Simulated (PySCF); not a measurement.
# Finite-field polarisability of Ne²⁺ (neon, charge +2)

[He] 2s2 2p4, high-spin 3P determinant. Calculation: PySCF 2.14, in aug-cc-pwCVDZ (5s4p2d, 27 functions); no relativity, point nucleus. Frozen: 1s2. Energy changes in a uniform field (μhartree):

```tsv
axis	F (au)	HF	MP2	CCSD	CCSD(T)
x	0.015	-101.638	-101.801	-101.673	-101.759
x	0.03	-406.553	-407.207	-406.695	-407.038
y	0.017	-98.536	-101.303	-101.991	-102.117
y	0.034	-394.182	-405.259	-408.011	-408.515
```

By symmetry the remaining axis equals x.

**Question.** Derive α along x at CCSD(T) from the two fields.

**Answer.** With ΔE = −αF²/2 − γF⁴/24, α = −(16 ΔE(F) − ΔE(2F))/(6F²) = 0.9045 bohr³.

**Question.** And the mean polarisability at each level?

**Answer.** The components xx, yy, zz at CCSD(T) are 0.9045, 0.7067, 0.9045, the third axis being equal by symmetry to one of the two computed. Means: HF 0.8296, MP2 0.8369, CCSD 0.8378, CCSD(T) 0.8386 bohr³.

A double-zeta set is small for polarisabilities.
